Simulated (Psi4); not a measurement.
diethyl sulfide (C4H10S), singlet, geometry from GFN2-xTB. Base run: PBE0/6-311++G** run with Psi4.

Input for Psi4:
```
memory 2 GB

molecule mol {
0 1
  C     2.560674   -0.007758   -0.238388
  C     1.106354    0.249564   -0.581266
  S     0.038049   -0.224781    0.829016
  C    -1.553893    0.475589    0.276743
  C    -2.192962   -0.315920   -0.848776
  H     2.850209    0.567661    0.637580
  H     3.196552    0.277998   -1.074003
  H     2.716776   -1.061996   -0.022780
  H     0.930353    1.308383   -0.777189
  H     0.803100   -0.338536   -1.448012
  H    -1.375110    1.512437   -0.011201
  H    -2.182656    0.457998    1.166380
  H    -2.314895   -1.355578   -0.554183
  H    -1.582153   -0.278953   -1.748084
  H    -3.171995    0.098226   -1.082633
}

set basis 6-311++g**
set reference rks

energy('pbe0')
print_variables()
```

The base run was repeated with changes; each row names its change, and settings that it needs were set with it.

```
change                                                   ΔE vs base (mEh)  basis functions  orbitals kept  dipole (D)  SCF cycles
-------------------------------------------------------  ----------------  ---------------  -------------  ----------  ----------
base                                                                0.000              188            188        1.77           9
s_tolerance = 1e-5 (with s_orthogonalization canonical)             0.000              188            188        1.77           9
s_tolerance = 1e-3 (with s_orthogonalization canonical)             0.173              188            183        1.77           9
puream = off                                                       -1.855              193            193        1.77           9
s_tolerance = 1e-4 (with s_orthogonalization canonical)             0.120              188            186        1.77           9
s_tolerance = 1e-6 (with s_orthogonalization canonical)             0.000              188            188        1.77           9
s_orthogonalization = partialcholesky                               0.000              188            188        1.77           9
s_tolerance = 1e-2 (with s_orthogonalization canonical)             2.813              188            169        1.81           9
s_orthogonalization = symmetric                                     0.000              188            188        1.77           9
```
